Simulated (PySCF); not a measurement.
BeCl₂, singlet, geometry from GFN2-xTB (such geometries of metal compounds can be far from the true shape).

Input for PySCF:
```python
from pyscf import gto, scf, dft
import numpy

mol = gto.M(
    atom='''
Be    0.000000    0.000000    0.000000
Cl    0.000000    0.000000    1.762966
Cl   -0.000000   -0.000000   -1.762966
''',
    basis='6-311++g**',
    charge=0,
    spin=0,
    verbose=4,
)
print('smallest overlap eigenvalue', numpy.linalg.eigvalsh(mol.intor('int1e_ovlp'))[0])

mf = dft.RKS(mol)
mf.xc = 'r2scan'
mf = mf.density_fit(auxbasis='def2-universal-jkfit')
mf.kernel()
mf.analyze()
```

Problem. Predict the dipole moment from DF-R2SCAN/6-311++G** (PySCF).

Solution. 0.00 D

Problem. What HOMO-LUMO gap does DF-R2SCAN/6-311++G** give?

Solution. 8.00 eV

Problem. Give the total energy at the level DF-R2SCAN/6-311++G**.

Solution. -935.2467 Eh

Problem. What nuclear repulsion energy does DF-R2SCAN/6-311++G** give?

Solution. 84.1957 Eh

Problem. Estimate the number of basis functions that DF-R2SCAN/6-311++G** returns for this input.

Solution. 82

Problem. What HOMO energy does DF-R2SCAN/6-311++G** give?

Solution. -8.62 eV
